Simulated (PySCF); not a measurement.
These 2 structures share the formula C3H6O2Si. Level of theory: PBE0-D3(BJ)/def2-SVP geometry optimisation, gas phase in PySCF 2.14.0. One conformer each; no zero-point energy, no entropy. No frequencies were run at this level. Point groups hold within 0.08 Å.

**Question.** Order them by energy at this level, lowest first, and give relative energies in kJ/mol.
A. `[CH2:1]=[CH:2][SiH2:3][C:4](=[O:5])[OH:6]` with C1–C2–Si3–C4 128°, C2–Si3–C4–O5 17°, Si3–C4–O6–H -178°
B. `[CH:1]#[C:2][Si@H:3]([OH:4])[O:5][CH3:6]` with C2–Si3–O4–H -56°, C2–Si3–O5–C6 -43°

**Answer.** B (0.0), A (51.6).

As drawn, the lower has a C≡C bond and an Si–O bond, which the higher lacks; the higher has a C=O bond, a C(=O)–O unit and a C=C bond outside aromatic rings, which the lower lacks.

```json
{"SMILES": "C#C[Si@H](O)OC", "E (Eh)": "-557.16684", "E rel (kJ/mol)": "0.0", "dipole (D)": "2.34", "point group": "C1", "A, B, C (MHz)": "3161, 2624, 1560"}
{"SMILES": "C=C[SiH2]C(=O)O", "E (Eh)": "-557.14718", "E rel (kJ/mol)": "51.6", "dipole (D)": "0.93", "point group": "C1", "A, B, C (MHz)": "6326, 1564, 1347"}
```

**Question.** As an exercise, what shares would exp(−E/RT) give at 2000 K from these electronic energies alone (no entropy, no degeneracies)?

**Answer.** RT = 16.629 kJ/mol: C#C[Si@H](O)OC 95.7 %, C=C[SiH2]C(=O)O 4.3 %.

Run times: of two timed runs behind this (PBE0-D3(BJ)/def2-SVP geometry optimisation; inputs of 12 atoms), the shorter needed 37 s of wall time and the longer 91 s, on one thread of Arm Neoverse N1 (where recorded). Some hosts were shared with other jobs, which can slow a run.
